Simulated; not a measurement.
The numbers below are computed, except where a source is named.
Polarisability of the fermium ion Fm+, [Rn] 5f12 7s1, at imaginary frequency. Code: a radial shooting solver on a logarithmic mesh with Libxc functionals. Model: scalar-relativistic Kohn-Sham, LDA (Slater exchange, Perdew-Wang correlation), spin-unpolarised, spherical densities, finite nucleus; Fermi nuclear charge, rms radius 5.89 fm (estimated from 0.836 A^(1/3) + 0.57 fm). Response by self-consistent Sternheimer equations with the Hartree and adiabatic LDA kernel, the relativistic mass of each level held fixed and spin-orbit coupling left out.

w (hartree),alpha1(iw) (bohr^3)
0.00266,44.97
0.0143,44.74
0.0360,43.53
0.0697,40.08
0.118,33.72
0.186,25.68
0.280,18.31
0.413,12.86
0.605,9.141
0.892,6.493
1.35,4.406
2.12,2.701
3.59,1.399
6.94,0.5418
17.5,0.1210

Static values: alpha1 = 44.98 bohr^3 (6.665 angstrom^3; uncoupled 75.98). C6 = 385.2, triple-dipole C9 = 11330 atomic units. One-pole (London) frequency 4 C6 / (3 alpha1^2) = 0.254 hartree, against 0.362 for minus the highest occupied eigenvalue.

The calculation behind this needed 0.92 s of wall time on one thread (processor not recorded).
